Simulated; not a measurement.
Here is a job for the program.
Input:
```yaml
crystal:
  periodic: [false, false, false]
  atoms:
    - {symbol: C, position_ang: [-0.12204909, -0.00422136, 0.64509125]}
    - {symbol: F, position_ang: [-0.02347795, 1.13289904, -0.27210005]}
    - {symbol: F, position_ang: [0.00314120, -1.13074558, -0.28187669]}
    - {symbol: H, position_ang: [0.91532526, 0.00594698, 1.11524321]}
basis:
  gaussian:
    orbitals: cc-pVTZ
total_charge: -1
magnetization: {spin_polarized: false}
correlation: {method: bccd_t}
```

### Question
Estimate the coupled-cluster correlation energy (without the perturbative part) that BCCD(T)/cc-pVTZ returns for this input.

### Answer
-0.6869 Eh

### Question
What MP2 correlation energy does BCCD(T)/cc-pVTZ give?

### Answer
-0.6793 Eh

A gas-phase anion may not be bound at this level; its values then depend on the basis.
